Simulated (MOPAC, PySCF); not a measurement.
Isomers of CH7NSi2. All species are isolated molecules in the gas phase. One relaxed conformer stands for each flexible species; it need not be the lowest. Strings in code marks are SMILES.

Quantity: vertical ionisation energy (energy after one electron is removed minus that of the parent at the parent's geometry), in eV.

Level 1: B3LYP/6-31G* // PBE-D3(BJ)/def2-TZVP (PySCF)
Level 2: PBE/6-31G* // PBE-D3(BJ)/def2-TZVP (PySCF)
Level 3: minus the HOMO energy of B3LYP/6-31G* // PBE-D3(BJ)/def2-TZVP (PySCF)
Level 4: minus the HOMO energy of PM7 // PBE-D3(BJ)/def2-TZVP (MOPAC)

```
species            level 1  level 2  level 3  level 4
-----------------  -------  -------  -------  -------
`C=[Si](N)[SiH3]`     7.31     7.32     5.16     8.49
`C/[SiH]=[SiH]\N`     7.07     7.02     5.00     7.50
`C/[SiH]=[SiH]/N`     7.05     7.00     4.98     7.51
```
